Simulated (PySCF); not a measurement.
**Input and output**

ThOS (singlet). PySCF 2.14.0, RKS B3LYP, Th Stuttgart RSC 1997 with ECP60, O def2-SVP, S def2-SVP; non-relativistic Hamiltonian with scalar-relativistic core potentials where named; density fitting; no spin-orbit coupling. Purpose: singlet excitations, Tamm-Dancoff B3LYP.

```python
mol = gto.M(atom='''
Th    -0.63401    -0.00000     0.23966
O      0.57671     0.00000     1.67210
S      0.37076     0.00000    -2.00539''',
    basis={'Th': 'Stuttgart RSC 1997', 'O': 'def2-SVP', 'S': 'def2-SVP'},
    ecp={'Th': 'Stuttgart RSC 1997'},
    charge=0, spin=0)
mf = dft.RKS(mol, xc='B3LYP')
mf.grids.atom_grid = (50, 194)  # f atoms: unpruned, at least (60, 302)
mf = mf.density_fit()  # fitting sets: Th AutoAux, O def2-universal-JKFIT, S def2-universal-JKFIT
mf.conv_tol = 1e-08; mf.max_cycle = 55
mf.kernel(dm0)  # dm0: converged density of the relaxed state
td = mf.TDA(); td.nstates = 8; td.kernel()
```

Run from Python with OMP_NUM_THREADS=2; the lines above give its settings. Where DIIS fails, smearing, a level shift and second-order steps follow.
It took 44 s on 2 threads of Arm Neoverse V1 (shared host), from an already converged density.

Q: Where do the frontier levels lie, over both spins?

A: HOMO -5.81 eV, LUMO -3.02 eV. 

Q: What are the Mulliken charges and spins?

A: 
| atom | charge (e) | spin (e) |
| --- | --- | --- |
| Th1 | 0.693 | 0.000 |
| O2 | -0.444 | 0.000 |
| S3 | -0.249 | 0.000 |

Q: Which singlet excitations follow (Tamm-Dancoff, 8 states)?

A: 
| state | eV | oscillator strength |
| --- | --- | --- |
| 1 | 1.81 | 0.0013 |
| 2 | 2.19 | 0.0056 |
| 3 | 2.35 | 0.0182 |
| 4 | 3.02 | 0.0014 |
| 5 | 3.09 | 0.0001 |
| 6 | 3.44 | 0.0031 |
| 7 | 3.45 | 0.0050 |
| 8 | 3.51 | 0.0000 |
Functionals without range separation put charge-transfer states too low; the basis has no diffuse functions.

The geometry was relaxed with B3LYP (Th Stuttgart RSC 1997 with ECP60, O def2-SVP, S def2-SVP).
